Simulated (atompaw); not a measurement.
# Building the PAW (atompaw) potential for magnesium (Mg) (PBEsol, scalar-relativistic).

atompaw 4.2.0.5 input, output lines left out:

```
Mg 12
GGA-PBESOL scalarrelativistic loggrid 1500 logderivrange -2 5 176
3 3 0 0 0 0
3 1 0
0 0 0
c
c
v
c
v
2
3.00 2.40 2.95 2.70
y
0.3
n
y
0.7
n
y
0.15
y
2.15
n
modrrkj vanderbiltortho besselshape
3 0.5 troulliermartins
3.00
2.70
3.00
3.00
2.60
3.00
```

(1) Does the generator finish with these settings?

## Answers

(1) No. atompaw 4.2.0.5 stopped with "atompaw: The overlap operator has at least one negative eigenvalue!": the overlap operator built from these waves and projectors is not positive definite.

Cost: the atompaw run behind this lasted 1.4 s of wall time on one thread (processor not recorded).
